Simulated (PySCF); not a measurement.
A PySCF script (with the pyscf-properties extension) for the NMR shieldings of `F[SiH2][Ge@H]([GeH3])[GeH2][F]`, F$_{2}$Ge$_{3}$H$_{8}$Si, on a GFN2-xTB geometry:

```python
import basis_set_exchange as bse
import numpy as np
from pyscf import gto, dft
from pyscf.prop import nmr

atoms = """
F    -1.339212   -1.794801    1.891474
Si   -1.706839   -1.610075    0.334184
Ge   -0.012634   -0.190601   -0.483485
Ge    2.314616   -0.573025    0.003396
Ge   -0.496939    2.147466   -0.110324
F    -2.260823    2.280055   -0.315371
H    -1.651676   -2.962182   -0.210487
H    -3.034785   -1.019774    0.323968
H    -0.078109   -0.260636   -2.012119
H     3.165968   -0.735258   -1.224154
H     2.559480   -1.810610    0.816239
H     2.963715    0.536843    0.784095
H    -0.369083    2.768742    1.276424
H    -0.054356    3.223383   -1.096008
"""
names = dict.fromkeys(["F", "Si", "Ge", "H"], "pcSseg-1")
basis = {el: gto.basis.parse(bse.get_basis(n, elements=[el], fmt="nwchem")) for el, n in names.items()}
mol = gto.M(atom=atoms, basis=basis, charge=0, verbose=0)
mf = dft.RKS(mol, xc="PBE0")
mf.grids.level = 2
mf.grids.alignment = dft.numint.BLKSIZE   # the property module wants whole blocks of grid points
mf.conv_tol = 1e-9
mf.kernel()

calc = nmr.RKS(mf)   # GIAO
C = mf.mo_coeff
Co = C[:, mf.mo_occ > 0]
resp = mf.gen_response(singlet=True, hermi=2)
def vind(x):   # induced exchange potential for any number of trial vectors
    d = np.einsum("pi,xij,qj->xpq", C, 2 * x.reshape(-1, C.shape[1], Co.shape[1]), Co, optimize=True)
    return np.einsum("xpq,pi,qj->xij", resp(d - d.transpose(0, 2, 1)), C, Co, optimize=True).ravel()
mo1, _ = nmr.rhf.solve_mo1(calc, with_cphf=vind)
sigma = calc.kernel(mo1)
for i, s in enumerate(sigma):   # ppm
    w = np.linalg.eigvalsh((s + s.T) / 2)
    print("%2d %-2s iso %8.1f  s11 %8.1f  s22 %8.1f  s33 %8.1f" % (i, mol.atom_pure_symbol(i), w.mean(), *w))
```

Task: Give the expected output.

Result: 
```
 0 F  iso    417.0  s11    363.4  s22    442.2  s33    445.3
 1 Si iso    333.1  s11    256.8  s22    314.7  s33    427.8
 2 Ge iso   1741.2  s11   1686.1  s22   1760.4  s33   1777.1
 3 Ge iso   1682.2  s11   1636.9  s22   1679.2  s33   1730.5
 4 Ge iso   1287.2  s11   1060.5  s22   1245.1  s33   1556.0
 5 F  iso    436.4  s11    368.8  s22    463.3  s33    477.2
 6 H  iso     25.7  s11     21.8  s22     24.2  s33     31.1
 7 H  iso     25.6  s11     21.8  s22     24.4  s33     30.6
 8 H  iso     28.2  s11     21.4  s22     22.8  s33     40.3
 9 H  iso     28.2  s11     20.9  s22     22.6  s33     41.2
10 H  iso     28.1  s11     20.6  s22     23.0  s33     40.8
11 H  iso     28.4  s11     20.7  s22     23.9  s33     40.6
12 H  iso     25.5  s11     18.7  s22     21.8  s33     36.1
13 H  iso     25.4  s11     18.5  s22     21.5  s33     36.3
```

These numbers come from an equivalent density-fitted implementation of the same equations, which agrees with the script to about 0.01 ppm for H and up to a few tenths of a ppm for heavy atoms, so last digits may differ.

Relativistic effects, spin–orbit coupling among them, are left out; they matter for Ge and for the light atoms bonded to it.

Size and cost of the density-fitted run: 221 basis functions, 120 s wall time on 1 thread of an Arm Neoverse N1, shared host; peak memory 1.1 GiB.
